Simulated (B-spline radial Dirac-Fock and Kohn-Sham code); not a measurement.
# X-ray lines that fill the L2 vacancy in Fr

System: the free francium atom, [Rn] 7s1.

Level of theory: independent-particle rates on relativistic LDA orbitals of the hole state (multipoles up to L = 3, Coulomb Auger matrix elements, transition energies from Dirac-Fock); a radial B-spline solver.

```csv
line,multipole,energy (eV),width (meV),share (%),tabulated share (%)
Lη,E1,13246.0,66.4,2.08,2.14
L2-M3,E2,14237.0,3.07,0.0962,–
Lβ1,E1,14768.7,2480,77.6,77.5
Lγ5,E1,16743.8,17.7,0.555,0.567
L2-N3,E2,17059.2,0.889,0.0279,–
Lγ1,E1,17297.2,530,16.6,16.7
L2-N6,E2,17641.9,2.81,0.0880,–
L2-O1,E1,17663.6,4.29,0.134,–
Lγ6,E1,17839.3,89.3,2.80,2.76
L2-P1,E1,–,0.785,0.0246,–
```

The listed lines hold 100.0 % of the radiative rate. A dash stands for an energy that rests on an unreliable hole state. The radiative width is 3.19 eV in the length form and 3.27 eV in the velocity form; the two differ because the transition energies are not eigenvalue differences of the potential that gave the orbitals. Tabulated shares: Scofield radiative rates as tabulated in xraylib 4.2.

Values without a named source are computed, but for edge energies of neutral atoms, which are taken from tables.
